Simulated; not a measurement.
Question: The mean radii <r> (bohr) of the occupied orbitals of an atom or ion are listed with their occupations. Method: scalar-relativistic Kohn-Sham, PBE, spin-unpolarised, spherical densities, finite nucleus; Fermi nuclear charge, rms radius of each element as measured or else 0.836 A^(1/3) + 0.57 fm; computed with a radial shooting solver on a logarithmic mesh with Libxc functionals.

orbital  occ.      <r>
1s          2  0.01456
2s          2  0.06056
2p          6  0.05560
3s          2   0.1469
3p          2   0.1470

Name the element and its charge.

Answer: Z = 88, radium, charge +74: Ra74+ in [Ne] 3s2 3p2. The 1s radius gives Z: for a bare nucleus <r> = (2 gamma + 1)/(2Z) with gamma = sqrt(1 - (Z/c)^2), 0.01439 bohr for Z = 88, and screening makes it slightly larger (0.01456 here). The occupations add up to 14, and the charge is Z minus that.

Cost: the run behind this needed 0.04 s of wall time on one thread (processor not recorded).
